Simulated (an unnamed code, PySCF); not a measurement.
C6H16Si (SMILES CC(C)[Si](C)(C)C), singlet, at a GFN2-xTB geometry, with bond 19-6 at 1.4 times its length. Base run: CASSCF(2,3)/STO-3G in PySCF.

PySCF was given this input:
```python
from pyscf import gto, scf, mcscf
import numpy

mol = gto.M(
    atom='''
C     2.008494   -0.841079   -0.761643
C     1.158963    0.396994   -0.482484
C     1.843357    1.263552    0.572556
Si   -0.641471   -0.062759    0.019530
C    -1.456184   -1.061179   -1.388820
C    -0.649177   -1.108574    1.616935
C    -1.646257    1.534247    0.309348
H     2.101768   -1.450170    0.134655
H     1.562974   -1.449257   -1.544811
H     3.010576   -0.555956   -1.080882
H     1.117344    0.980980   -1.408802
H     1.279861    2.175905    0.750711
H     1.929079    0.723975    1.513087
H     2.846824    1.540706    0.250660
H    -2.505558   -1.241524   -1.177900
H    -1.399249   -0.533781   -2.336068
H    -0.980939   -2.027894   -1.521515
H    -1.663457   -1.362315    1.909944
H    -0.013384   -0.360705    2.777592
H    -0.105536   -2.039407    1.486979
H    -2.695811    1.307307    0.467831
H    -1.295432    2.074879    1.182633
H    -1.581986    2.205796   -0.541278
''',
    basis='sto-3g',
    charge=0,
    spin=0,
    verbose=4,
)

mf = scf.RHF(mol)
mf.kernel()
mc = mcscf.CASSCF(mf, 3, 2)
mc.fix_spin_(ss=0.0)
mc.kernel()
occ = numpy.linalg.eigvalsh(mc.fcisolver.make_rdm1(mc.ci, mc.ncas, mc.nelecas))[::-1]
ss = mc.fcisolver.spin_square(mc.ci, mc.ncas, mc.nelecas)[0]
print('natural occupations', occ.round(4), ' <S^2>', round(ss, 4))
```

Programs used: unnamed code, PySCF; a row that names a program was run with it.

The base run was repeated with changes; each row names its change, and settings that it needs were set with it.

```csv
change,ΔE vs base (mEh),natural occupations,<S^2> of the state
base,0.000,1.98 0.02 0.00,0.00
"active space = 6 electrons, 5 orbitals",-39.593,2.00 1.98 1.92 0.08 0.02,0.00
solver = newton,0.000,1.98 0.02 0.00,0.00
orbitals = fixed (CASCI),11.391,2.00 0.00 0.00,0.00
state_average = 2 states,11.127,-,-
fix_spin_ = off,0.000,1.98 0.02 0.00,0.00
"active space = 6 electrons, 6 orbitals",___,___,0.00
"code = unnamed; correction = SC-NEVPT2, all electrons",___,-,-
"active space = 8 electrons, 9 orbitals",___,___,0.00
correction = SC-NEVPT2,-362.2,1.98 0.02 0.00,0.00
conv_tol = 1e-5,0.015,1.98 0.02 0.00,0.00
```

Problem. Some entries are withheld; supply them.

Solution. 
- active space = 6 electrons, 6 orbitals, ΔE vs base (mEh): -52.565
- active space = 6 electrons, 6 orbitals, natural occupations: 1.98 1.98 1.92 0.08 0.02 0.02
- code = unnamed; correction = SC-NEVPT2, all electrons, ΔE vs base (mEh): -372.4
- active space = 8 electrons, 9 orbitals, ΔE vs base (mEh): -73.157
- active space = 8 electrons, 9 orbitals, natural occupations: 1.98 1.97 1.97 1.92 0.08 0.03 0.02 0.02 0.00

Active orbitals are taken around the Fermi level unless the row says otherwise; CASSCF can end in different local minima, and two programs can end on different orbitals. State-averaged rows give the lowest state.

The unnamed code warned in this series: the state or the total is in doubt.
